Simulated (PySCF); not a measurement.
**ZnAt: energy against distance**

Set-up: Zn def2-SVP, At def2-SVP with ECP60; scalar-relativistic core potentials (PySCF 2.14). Energies in eV from Zn + At in their ground configurations at the same level. State: ²Σ⁺ (doublet), unpaired electrons σ ↑.

All columns are B3LYP. A positive dipole means Zn(−)At(+).

```tsv
R (Å)	E (eV)	μ (D)	Mulliken charge on Zn (basis-dependent)	HOMO (eV)	LUMO (eV)	Mayer bond order	⟨S²⟩
2.257	-0.322	-1.30	0.17	-5.33	-3.17	1.16	0.75
2.362	-0.751	-1.72	0.21	-5.47	-3.36	1.09	0.75
2.467	-0.987	-2.12	0.24	-5.61	-3.54	1.02	0.75
2.545	-1.076	-2.41	0.27	-5.72	-3.68	0.97	0.75
2.624	-1.112	-2.69	0.28	-5.81	-3.81	0.92	0.75
2.703	-1.108	-2.94	0.30	-5.90	-3.94	0.88	0.75
2.808	-1.062	-3.22	0.31	-6.02	-4.09	0.82	0.75
2.939	-0.965	-3.50	0.32	-6.15	-4.26	0.75	0.75
3.096	-0.825	-3.71	0.31	-6.28	-4.43	0.67	0.76
3.306	-0.637	-3.77	0.28	-6.26	-4.62	0.56	0.76
```

A fit through these points gives, at Re = 2.654 Å, μ = -2.78 D and dμ/dR = -3.22 D/Å; the reduced mass is 49.01 u.

Problem. How strong is the fundamental in the double-harmonic approximation, I = 42.26·(dμ/dR)²/μred km/mol?

Solution. I = 42.26·(-3.22)²/49.01 = 8.94 km/mol at B3LYP.

Spin–orbit coupling is left out, which matters for elements this heavy, above all for dissociation energies. The state was picked by a PBE0 search and need not be the measured ground state.
